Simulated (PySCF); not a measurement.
A series of related compounds: Ga(NH2Me)F3 (C[NH2]->[Ga]([F])([F])[F], CH₅F₃GaN); SMILES [O+]#[C-]->[Ga]([F])([F])[F], CF₃GaO; Ga(OCMe2)F3 (SMILES CC(C)=[O]->[Ga]([F])([F])[F]); SMILES [F][Ga]([F])([F])<-[SH2], F₃GaH₂S; `[F][Ga]([F])([F])<-[AsH3]`, AsF₃GaH₃; Ga(SeMe2)F3 (SMILES C[Se](C)->[Ga]([F])([F])[F]); `[NH3]->[Ga]([F])([F])[F]`, F₃GaH₃N.

[PySCF 2.14.0 with density-fitted response routines: PBE0-D3(BJ)/def2-SVP geometry; B3LYP/pcSseg-1 (pcSseg-2 on Ga) with gauge-including orbitals; in vacuum; relativity neglected; one conformer; one averaged value for each set of equivalent atoms]

Chemical shifts δ = σref − σ; ⁷¹Ga against [Ga(H2O)6]3+; CFCl3 for ¹⁹F, all at this level.

(1) How does the ⁷¹Ga shift change along the series?

(2) How does the ¹⁹F shift change along the series?

## Answers

(1) 
```json
{"compound": "Ga(NH2Me)F3", "change": "donor: NH3 to NH2Me", "δ (ppm)": "185", "HOMO–LUMO gap (eV)": "9.04"}
{"compound": "Ga(CO)F3", "change": "donor: NH3 to CO", "δ (ppm)": "150", "HOMO–LUMO gap (eV)": "7.58"}
{"compound": "Ga(OCMe2)F3", "change": "donor: NH3 to OCMe2", "δ (ppm)": "141", "HOMO–LUMO gap (eV)": "6.75"}
{"compound": "Ga(H2S)F3", "change": "donor: NH3 to H2S", "δ (ppm)": "180", "HOMO–LUMO gap (eV)": "8.42"}
{"compound": "Ga(AsH3)F3", "change": "donor: NH3 to AsH3", "δ (ppm)": "190", "HOMO–LUMO gap (eV)": "8.15"}
{"compound": "Ga(SeMe2)F3", "change": "donor: NH3 to SeMe2", "δ (ppm)": "196", "HOMO–LUMO gap (eV)": "7.34"}
{"compound": "Ga(NH3)F3", "change": "base", "δ (ppm)": "187", "HOMO–LUMO gap (eV)": "9.00"}
```

(2) 
```csv
compound,change,δ (ppm),HOMO–LUMO gap (eV)
Ga(NH2Me)F3,donor: NH3 to NH2Me,-214.1,9.04
Ga(CO)F3,donor: NH3 to CO,-187.4,7.58
Ga(OCMe2)F3,donor: NH3 to OCMe2,-209.7,6.75
Ga(H2S)F3,donor: NH3 to H2S,-178.4,8.42
Ga(AsH3)F3,donor: NH3 to AsH3,-173.2,8.15
Ga(SeMe2)F3,donor: NH3 to SeMe2,-199.1,7.34
Ga(NH3)F3,base,-205.8,9.00
```

Relativistic effects, spin–orbit coupling among them, are left out; they matter for Ga, Se and for the light atoms bonded to it. The averaged F atoms aren't alike in the static structure (σ from 363 to 386 ppm); the average presumes fast exchange among these sites.

Cost: 7 timed runs behind this (B3LYP/pcSseg-1 Ga:pcSseg-2 NMR shielding; inputs of 6 to 14 atoms) took 9.2 to 33 s of wall time each (median 15 s), on one thread of Arm Neoverse V1 or Arm Neoverse V2. The hosts were shared with other jobs.
